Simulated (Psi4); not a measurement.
O2 (SMILES O=O), triplet, at a GFN2-xTB geometry, with bond 2-1 at 1.5 times its length.

Psi4 was given this input:
```
memory 2 GB

molecule {
0 3
O    -0.00000000   -0.00000000   -0.60491107
O     0.00000000    0.00000000    1.20982214
}

set {
  basis def2-svp
  reference uhf
  stability_analysis follow
  scf_type pk
}

energy('scf')
print_variables()
```

**Question.** What does this run give for the total energy, dipole moment, number of basis functions, nuclear repulsion energy, <S^2>?

**Answer.** 
```yaml
total_energy: -149.2090 Eh
dipole_moment: 0.00 D
number_of_basis_functions: 28
nuclear_repulsion_energy: 18.6624 Eh
"<S^2>": 2.049
```

These values belong to the state on which the SCF converged, which isn't shown to be the lowest.
